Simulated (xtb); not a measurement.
xtb input:

```bash
xtb mol.xyz --gfnff --opt tight --chrg 0 --uhf 0
```
mol.xyz:
```
16

C     -2.52831680     0.11578448    -0.31820837
C     -1.30829404    -0.68360827     0.11283828
C      0.00272991     0.07041121    -0.02572386
O      0.04674111     1.20556900    -0.44043968
C      1.25530769    -0.68304098     0.38645007
C      2.53747260     0.12036634     0.23193359
H     -2.62577409     1.02640289     0.27257370
H     -2.44824723     0.41558141    -1.36296400
H     -3.43748333    -0.47445038    -0.19650314
H     -1.39588158    -1.00575547     1.15646321
H     -1.21969244    -1.61109044    -0.46374638
H      1.11796635    -1.01267743     1.42230743
H      1.29460508    -1.60641661    -0.20213854
H      3.40086801    -0.46994954     0.54152794
H      2.50417452     1.02692192     0.83596329
H      2.68213966     0.42740496    -0.80370437
```

Question: Which total energy does the run end on?

Answer: -2.44783 Eh (GFN-FF).
